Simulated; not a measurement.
Species: Db13+. Configuration: [Xe] 4f14 5d10 5f11 6s1 6p2 (not the ground configuration). Method: scalar-relativistic Kohn-Sham, PBE, spin-polarised, spherical densities, finite nucleus; open shells are filled with parallel spins first (spin-orbit coupling, left out, can overturn this in heavy ions); Fermi nuclear charge, rms radius 5.96 fm (estimated from 0.836 A^(1/3) + 0.57 fm); computed with a radial shooting solver on a logarithmic mesh with Libxc functionals.

Unscreened Slater integrals over Kohn-Sham orbitals (cm^-1). They are taken over the spin-up orbitals.

| integral | value |
|---|---|
| F0(6p,6p) | 165980 |
| F2(6p,6p) | 91930 |
| F0(6p,5f) | 190030 |
| F2(6p,5f) | 82204 |
| G2(6p,5f) | 40585 |
| G4(6p,5f) | 32998 |
| F0(6p,6s) | 177160 |
| G1(6p,6s) | 110280 |
| F0(6p,5d) | 197660 |
| F2(6p,5d) | 73061 |
| G1(6p,5d) | 20930 |
| G3(6p,5d) | 20918 |
| F0(5f,5f) | 247520 |
| F2(5f,5f) | 127830 |
| F4(5f,5f) | 85658 |
| F6(5f,5f) | 63792 |
| F0(5f,6s) | 211760 |
| G3(5f,6s) | 57288 |
| F0(5f,5d) | 268610 |
| F2(5f,5d) | 136890 |
| F4(5f,5d) | 91572 |
| G1(5f,5d) | 169280 |
| G3(5f,5d) | 106610 |
| G5(5f,5d) | 76916 |
| F0(6s,6s) | 192730 |
| F0(6s,5d) | 222710 |
| G2(6s,5d) | 40533 |
| F0(5d,5d) | 297080 |
| F2(5d,5d) | 157350 |
| F4(5d,5d) | 107900 |

Derived for the open shells (J is the average intra-shell exchange parameter used in DFT+U). 5f: F4/F2 = 0.670, F6/F2 = 0.499, J = (286 F2 + 195 F4 + 250 F6)/6435 = 10760 cm^-1. 6p: J = F2/5 = 18390 cm^-1.

Run time: the calculation behind this needed 0.26 s of wall time on one thread (processor not recorded).
